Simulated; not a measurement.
Reaction (formal exchange of groups at the Si–O bond): `O[Si](O)(O)Cl` + `FC[SiH](F)Cl` → `O[Si](O)(Cl)[SiH](F)Cl` + `OCF`

Computed with an electronic-structure code on PBE0-D4/def2-TZVP structures; ΔE is electronic, products minus reactants. CCSD(T)/CBS is the MP2 limit (def2-TZVPP, def2-QZVPP) plus CCSD(T) − MP2 in def2-TZVPP, frozen cores. Functionals use def2-TZVPP. B3LYP here is the variant with VWN-RPA as its local correlation; programs differ in this. Each species was taken in one conformer, which may not be the lowest.

CCSD(T)/CBS gives +162.6 kJ/mol.

(1) Another level gave +158.0 kJ/mol. Which?
A. B3LYP-D4/def2-TZVPP
B. r2SCAN/def2-TZVPP
C. PBE0-D4/def2-TZVPP
D. MP2/def2-TZVPP

Largest T1 diagnostic among the species: 0.011.

## Answers

(1) B. r2SCAN 158.0, MP2/def2-TZVPP 168.7, PBE0-D4 143.0, B3LYP-D4 150.5 kJ/mol.

In def2-TZVPP, CCSD(T) changes the Hartree–Fock value by −10.7 kJ/mol (the triples alone add −3.2 kJ/mol) and MP2 changes it by −3.0 kJ/mol. The D4 term adds −5.0 kJ/mol with B3LYP and −3.3 kJ/mol with PBE0; it sums over pairs of atoms, weighted by their polarisabilities, and B3LYP, whose exchange is more repulsive, gets the larger term. From PBE to PBE0 (25 % exact exchange), in def2-TZVPP and without D4, ΔE moves by +10.6 kJ/mol.

CCSD(T)/CBS has its own doubt, a few kJ/mol and more with outer-core shells, so smaller differences from it don't rank the levels.

Wall-clock times of runs on species here (6 to 10 atoms): PBE0-D4/def2-TZVPP single point (4 runs), 0.9 to 2.4 s each on 2 to 4 threads, plus one NVIDIA H100 GPU for one of the runs; PBE0-D4/def2-TZVP vibrational analysis (2 runs), 24 to 70 s each on 2 to 4 threads. They ran on AMD EPYC 7R13 or Arm Neoverse V1 (where recorded). Some hosts and some GPUs were shared, and the program was a development build.
